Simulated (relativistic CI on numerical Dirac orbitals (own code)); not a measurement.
**What each ingredient does to the levels of Ac42+**

Base calculation: Dirac-Coulomb-Breit CI, orbitals from a KLI potential per configuration, model QED, unscaled Slater integrals.

Configuration list (outside the closed core [Ar] 3d10): 4s2 4p6 4d10 4f, 4s2 4p6 4d9 4f2, 4s2 4p6 4d10 5s, 4s2 4p5 4d10 4f2, 4s2 4p6 4d10 5p, 4s 4p6 4d10 4f2, 4s2 4p4 4d10 4f3, 4s2 4p6 4d10 5d, 4s2 4p6 4d9 4f 5s, 4s2 4p6 4d8 4f2 5s, 4s2 4p6 4d10 5f, 4s2 4p6 4d9 5s2, 4s2 4p6 4d9 4f 5p, 4p6 4d10 4f3, 4s2 4p6 4d9 5s 5p, 4s2 4p6 4d10 5g. Levels of other configurations are missing.

The lowest level and the first level of each name with at least 55 % of one term (blank where a level has no safe partner in the second run):

| Level | Base (cm⁻¹) | Shift (cm⁻¹) |
| --- | --- | --- |
| 4s2 4p6 4d10 4f 2F°_5/2 | 0 | 0 |
| 4s2 4p6 4d10 4f 2F°_7/2 | 100622 | -9 |
| 4s2 4p6 4d9 4f2 4F_3/2 | 2162844 | -5917 |
| 4s2 4p6 4d9 4f2 4P_1/2 | 2272545 | -5213 |
| 4s2 4p6 4d9 4f2 4K_15/2 | 2288183 | -6470 |
| 4s2 4p6 4d9 4f2 2D_3/2 | 2340140 | -5679 |
| 4s2 4p6 4d9 4f2 4I_15/2 | 2395580 | -6460 |
| 4s2 4p6 4d9 4f2 2K_15/2 | 2466919 | -6456 |

At this charge energies of transitions that change n are usually good to better than 1 %, and those within a shell (Δn = 0) to a few per cent.

One thing was changed in a second run, which moved the levels as shown. Which?
A. Breit term removed
B. QED terms removed
C. only the first 3 configurations

C. Only the first 3 configurations. With fewer configurations the levels that remain lose their mixing partners.

LS names give the leading component of a level, which can be under half, so a name can repeat, a term be missing and a line seem to break the LS rules.

Cost: of two timed runs behind this, the shorter took 0.13 s of wall time and the longer 1.2 s, on one thread (processor not recorded).
